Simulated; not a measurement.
Input (B2PLYP/def2-TZVPD):

Input:
```yaml
crystal:
  periodic: [false, false, false]
  atoms:
    - {symbol: Ca, position_ang: [0.00000000, 0.00000000, 0.00000000]}
    - {symbol: O, position_ang: [0.00000000, 0.00000000, 2.03878289]}
    - {symbol: O, position_ang: [-0.00000000, -0.00000000, -2.03878289]}
    - {symbol: H, position_ang: [0.00000000, 0.00000000, 2.99386893]}
    - {symbol: H, position_ang: [-0.00000000, -0.00000000, -2.99386893]}
basis:
  gaussian:
    orbitals: def2-TZVPD
hamiltonian:
  xc: {name: B2PLYP}
magnetization: {spin_polarized: true, initial_magnetization: 2}
correlation: {electrons: outside_noble_gas}
```

Output:

```
Functional definition: B2PLYP
integrals: 0.13 GiB planned
1038 factors; integrals over basis functions are off by at most 1.3e-3 eV
mean field: 0.75 GiB planned
mean field evaluation 1: about -22546.3542 eV, gradient 3.9e1 eV
mean field evaluation 2: about -22546.3709 eV, gradient 3.9e1 eV
mean field evaluation 4: about -22551.6638 eV, gradient 1.5e0 eV
mean field evaluation 8: about -22551.6941 eV, gradient 1.3e-1 eV
mean field evaluation 16: about -22551.6945 eV, gradient 3.9e-4 eV
mean field evaluation 32: about -22551.8970 eV, gradient 1.1e-3 eV
mean field -22551.89700947 eV, -828.7669288731 hartree, gradient 6.9e-6 eV, S^2 2.004113; 4 other end points of the search recorded, 0 dependent functions left out
11 core orbitals not correlated, not the lowest: weight in the atoms' cores, before any rotation towards them, 0.579 or more for the frozen orbitals, at most 0.343 for the correlated occupied ones
reference -22551.89715376 eV, -828.7669341757 hartree; 9, 7 occupied and 114, 116 virtual orbitals, 1038 factors
second order -15.58518076 eV of doubles, -0.00000000 eV of singles
Total energy: -22556.10515256 eV, -828.9215752795 hartree
```

This state (charge 0, triplet) is run at the relaxed geometry of the species with charge 0 and multiplicity 1, and is a spin state other than that species' own.
